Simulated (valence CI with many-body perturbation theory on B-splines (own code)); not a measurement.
# E1 line list for Db²⁴⁺

Method: configuration interaction combined with many-body perturbation theory (CI+MBPT): three valence electrons over a frozen Dirac-Fock core [Xe] 4f14 5d10, radial functions for each j: 7 s, 7 p, 7 d, 7 f, 4 g, 2 h, with the one-electron correlation potential Σ1, the two-electron term Σ2, the three-electron term Σ3, Breit, model QED; selected CI, second order for the rest, scaled by the run's own slope (own B-spline code, finite nucleus).

No measured spectrum was set against this ion. As an estimate, terms of the open shell hold to a few per cent of their energy, and close levels can change places; configurations with another count of f electrons can be misplaced by thousands of cm⁻¹. Excitations out of the core, of the other parity, are not computed and may begin above about 134 eV (a cautious bound); beyond it only levels of the ground parity were kept, without lifetimes. The start configuration was taken from a lighter ion of the sequence.

Lines 51 to 100 of 521 in falling wavelength, among levels below 1084200 cm⁻¹, chosen from the strongest by gf and those to the six lowest levels. Wavelengths and rates use the calculated energies, so an error of 2000 cm⁻¹ moves a line at 309.6 Å by 0.62 % and its rate by three times that or more. Electric multipoles are in the length gauge, E1 and E2 with the static RPA response of the core. Weak lines are less certain than strong ones. Lines between different terms over intervals too small for the method are left out, as are lines whose strength nearly cancels. Where a level lies close to another of its J and parity, the split of strength between their lines is uncertain. The highest levels of a list are the least certain. Branching is blank where the lifetime is uncertain.

Levels are named by their leading jj configuration (3d3/2^4 stands for four electrons in 3d with j = 3/2), which in mixed levels can hold well under half, so a name can repeat and another be missing. Letters in brackets count levels of one name in rising energy.

```tsv
λ vac (Å)	Upper	Lower	A (s⁻¹)	log gf	Branch %
309.6	(5f5/2 5f7/2 6p1/2) J=11/2 [a]	(5f5/2 5f7/2 6s) J=9/2 [a]	3.70e+09	-0.20	30.1
309.3	(5f5/2 5f7/2 6p1/2) J=9/2 [b]	(5f5/2 5f7/2 6s) J=7/2 [b]	3.10e+09	-0.35	23.8
309.1	(5f5/2 5f7/2 6p1/2) J=9/2 [a]	(5f5/2 5f7/2 6s) J=9/2 [a]	4.14e+09	-0.23	33.2
308.5	(5f7/2^2 6p1/2) J=9/2	(5f7/2^2 6s) J=7/2	6.80e+09	-0.01	52.6
308.2	(5f5/2^2 6p1/2) J=5/2	(5f5/2^2 6s) J=3/2	6.89e+09	-0.23	56.7
307.3	(5f7/2^2 6p1/2) J=13/2	(5f7/2^2 6s) J=11/2	6.71e+09	0.12	51.9
307.2	(5f5/2 5f7/2 6p1/2) J=7/2 [a]	(5f5/2 5f7/2 6s) J=7/2 [a]	4.39e+09	-0.30	35.6
306.8	(5f5/2^2 6p1/2) J=1/2	(5f5/2^2 6s) J=1/2	1.19e+10	-0.47	95.0
306.3	(5f5/2 5f7/2 6p1/2) J=11/2 [a]	(5f5/2 5f7/2 6s) J=11/2 [a]	5.23e+09	-0.05	42.5
305.8	(5f5/2 5f7/2 6p1/2) J=9/2 [a]	(5f5/2 5f7/2 6s) J=11/2 [a]	5.82e+09	-0.09	46.7
305.8	(5f5/2 5f7/2 6p1/2) J=7/2 [a]	(5f5/2 5f7/2 6s) J=9/2 [a]	1.71e+09	-0.72	13.9
305.5	(5f5/2 5f7/2 6p1/2) J=9/2 [b]	(5f5/2 5f7/2 6s) J=9/2 [b]	4.40e+09	-0.21	33.7
305.4	(5f5/2 5f7/2 6p1/2) J=7/2 [b]	(5f5/2 5f7/2 6s) J=7/2 [b]	3.65e+09	-0.39	27.5
305.1	(5f7/2^2 6p1/2) J=11/2	(5f7/2^2 6s) J=13/2	8.64e+09	0.16	66.6
305.1	(5f5/2^2 6p1/2) J=3/2	(5f5/2^2 6s) J=5/2	9.83e+09	-0.26	77.0
304.9	(5f5/2 5f7/2 6p1/2) J=1/2	(5f5/2 5f7/2 6s) J=3/2 [a]	4.08e+09	-0.94	33.4
304.3	(5f5/2 5f7/2 6p1/2) J=13/2	(5f5/2 5f7/2 6s) J=13/2	5.43e+09	0.02	44.2
304.2	(5f7/2^2 6p1/2) J=7/2	(5f7/2^2 6s) J=9/2	9.71e+09	0.03	74.8
303.9	(5f7/2^2 6p1/2) J=1/2	(5f7/2^2 6s) J=1/2	1.29e+10	-0.45	97.4
303.7	(5f5/2 5f7/2 6p1/2) J=5/2 [a]	(5f5/2 5f7/2 6s) J=7/2 [a]	6.24e+09	-0.29	50.1
303.6	(5f7/2^2 6p1/2) J=3/2	(5f7/2^2 6s) J=5/2	1.09e+10	-0.22	83.3
303.4	(6s 6p1/2^2) J=1/2	(6s^2 6p1/2) J=1/2	1.04e+10	-0.54	100.0
303.3	(5f5/2^2 6p1/2) J=7/2	(5f5/2^2 6s) J=9/2	8.80e+09	-0.01	66.7
303.2	(5f5/2 6p1/2 6p3/2) J=5/2 [a]	(5f5/2 6s 6p3/2) J=3/2 [a]	1.55e+09	-0.89	0.9
303.2	(5f7/2 6p1/2 6p3/2) J=5/2 [a]	(5f7/2 6s 6p3/2) J=5/2 [a]	2.58e+09	-0.67	
303.1	(5f5/2 5f7/2 6p1/2) J=5/2 [b]	(5f5/2 5f7/2 6s) J=5/2 [b]	5.37e+09	-0.35	41.0
303.0	(5f5/2 5f7/2 6p1/2) J=5/2 [b]	(5f5/2 5f7/2 6s) J=3/2 [a]	3.97e+09	-0.48	30.4
303.0	(5f5/2 5f7/2 6p1/2) J=7/2 [b]	(5f5/2 5f7/2 6s) J=5/2 [a]	2.94e+09	-0.49	22.2
301.6	(5f5/2 5f7/2 6p1/2) J=7/2 [b]	(5f5/2 5f7/2 6s) J=9/2 [b]	2.74e+09	-0.52	20.7
300.8	(5f7/2^2 6p1/2) J=5/2	(5f7/2^2 6s) J=5/2	5.85e+09	-0.32	45.2
300.7	(5f5/2 5f7/2 6p1/2) J=3/2 [b]	(5f5/2 5f7/2 6s) J=3/2 [b]	5.10e+09	-0.56	38.1
300.2	(5f5/2 5f7/2 6p1/2) J=11/2 [b]	(5f5/2 5f7/2 6s) J=13/2	9.04e+09	0.17	68.5
300.0	(5f7/2^2 6p1/2) J=13/2	(5f7/2^2 6s) J=13/2	5.53e+09	0.02	42.7
299.8	(5f5/2 6p1/2 6p3/2) J=3/2 [a]	(5f5/2 6s 6p3/2) J=1/2	2.43e+09	-0.88	1.3
299.4	(5f5/2^2 6p1/2) J=3/2	(5f5/2^2 6s) J=3/2	2.47e+09	-0.88	19.4
299.0	(5f7/2^2 6p1/2) J=9/2	(5f7/2^2 6s) J=9/2	5.42e+09	-0.14	41.9
298.6	(5f5/2 5f7/2 6p1/2) J=9/2 [b]	(5f5/2 5f7/2 6s) J=7/2 [a]	1.82e+09	-0.61	14.0
297.9	(5f5/2 6p1/2 6p3/2) J=7/2 [a]	(5f5/2 6s 6p3/2) J=5/2 [a]	3.21e+09	-0.47	2.3
297.8	(5f7/2 6p1/2 6p3/2) J=7/2 [b]	(5f7/2 6s 6p3/2) J=5/2 [a]	3.72e+09	-0.40	
297.5	(5f5/2 6p1/2 6p3/2) J=5/2 [a]	(5f5/2 6s 6p3/2) J=5/2 [a]	4.59e+09	-0.44	2.6
296.5	(5f5/2 6p1/2 6p3/2) J=7/2 [a]	(5f5/2 6s 6p3/2) J=7/2 [a]	5.73e+09	-0.22	4.1
296.3	(5f7/2 6s 6p1/2) J=7/2 [a]	(5f5/2 6s^2) J=5/2	1.46e+08	-1.81	25.6
296.1	(5f5/2^2 6p1/2) J=7/2	(5f5/2^2 6s) J=7/2	4.10e+09	-0.37	31.1
296.0	(5f5/2 6p1/2 6p3/2) J=5/2 [a]	(5f5/2 6s 6p3/2) J=7/2 [a]	5.27e+09	-0.38	3.0
295.9	(5f5/2^2 6p1/2) J=5/2	(5f5/2^2 6s) J=7/2	2.69e+07	-2.67	0.2
295.8	(5f7/2 6p1/2 6p3/2) J=3/2	(5f7/2 6s 6p3/2) J=3/2	2.92e+09	-0.81	
295.3	(5f7/2 6p1/2 6p3/2) J=7/2 [a]	(5f5/2 6s 6p3/2) J=7/2 [b]	1.85e+09	-0.71	
295.0	(5f7/2 6p1/2 6p3/2) J=7/2 [a]	(5f7/2 6s 6p3/2) J=9/2 [a]	7.34e+09	-0.12	
295.0	(5f5/2 6p1/2^2) J=5/2	(5f5/2 6s 6p1/2) J=5/2 [b]	9.79e+09	-0.12	31.3
294.9	(5f7/2 6p1/2 6p3/2) J=5/2 [b]	(5f7/2 6s 6p3/2) J=3/2	5.83e+09	-0.34
```

The run behind this took 1.8 min of wall time on one thread of Intel Xeon at 2.3 GHz. The host was shared, so the time is rough.
